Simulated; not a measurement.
Consider the redistribution: `[CH3][Ge]([SH])([Cl])[Cl]` + `C=CCN[SiH3]` → `[CH3][GeH]([SH])[Cl]` + `C=CCN[SiH2]Cl`.

Computed with an electronic-structure code on PBE0-D4/def2-TZVP structures; ΔE is electronic, products minus reactants. CBS: MP2 limit from def2 TZ/QZ plus the TZ coupled-cluster correction, frozen cores. DFT in def2-TZVPP. For Ge outer-core shells are correlated without core-valence functions, which leaves a few kJ/mol of doubt a bond. Scalar relativity is left out up to krypton. One conformer a species, not always the lowest.

```csv
level,ΔE (kcal/mol)
ωB97M-V,-9.6
SCS-MP2/def2-QZVPP,-8.9
HF/CBS(def2),-8.9
MP2/CBS(def2),-9.6
```

(1) What does CCSD(T)/CBS give? (An estimate is asked.)

Largest T1 diagnostic among the species: 0.011.

Answers

(1) Computed: -9.6 kcal/mol. The listed levels differ from it by 0.0, 0.7, 0.7, 0.0 kcal/mol.

CCSD(T)/CBS has its own doubt, a few kJ/mol and more with outer-core shells, so smaller differences from it don't rank the levels.

Wall-clock times of runs on species here: PBE0-D4/def2-TZVP vibrational analysis (3 runs), 33 s to 4.2 min each. They ran on 2 to 4 threads of AMD EPYC 7R13 or Intel Xeon 6975P-C (where recorded), plus one NVIDIA H100 GPU for one of the runs. Some shared hosts and GPUs; development build.
